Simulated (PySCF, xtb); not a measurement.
Relaxing a trial structure of CF2Si−

The starting geometry of this gas-phase doublet has its atoms placed at random.

```xyz
4

C     0.3255   -0.0358    1.5167
F    -1.3087   -0.6845   -0.7876
F     1.0742   -0.1643    0.5208
Si   -1.2752    0.3451    0.2523
```

Q: One run relaxed it with r2SCAN-D4/def2-SVPD. What is a likely outcome?

A: It ends as `F/[C]=[Si-]\F`. Distances that change by over a tenth: C1–Si4 (2.08 → 1.77 Å), F2–Si4 (1.46 → 1.75 Å).

The energy falls by 2.84 eV over 20 steps:

```
step  E − E(last) (eV)
   1             2.836
   3             0.329
   5             0.051
   7             0.005
   9             0.001
  12             0.000
  14             0.000
  16             0.000
  18             0.000
  20             0.000
```

Final geometry (Å):

```xyz
4

C     0.1494    0.2202    1.0981
F    -1.5503   -0.5418   -0.9215
F     1.3464   -0.2969    0.7015
Si   -1.5463    0.3365    0.5874
```

From the same start GFN2-xTB reaches the same bonding as this run.

From so rough a start the end depends on the optimiser's path, so another program may land elsewhere. No frequencies were run, so the end isn't proven a minimum. Open shells are spin-unrestricted. Run with PySCF 2.14.0, 8.5 min on 2 threads of AMD EPYC (Zen 3), on a shared host.
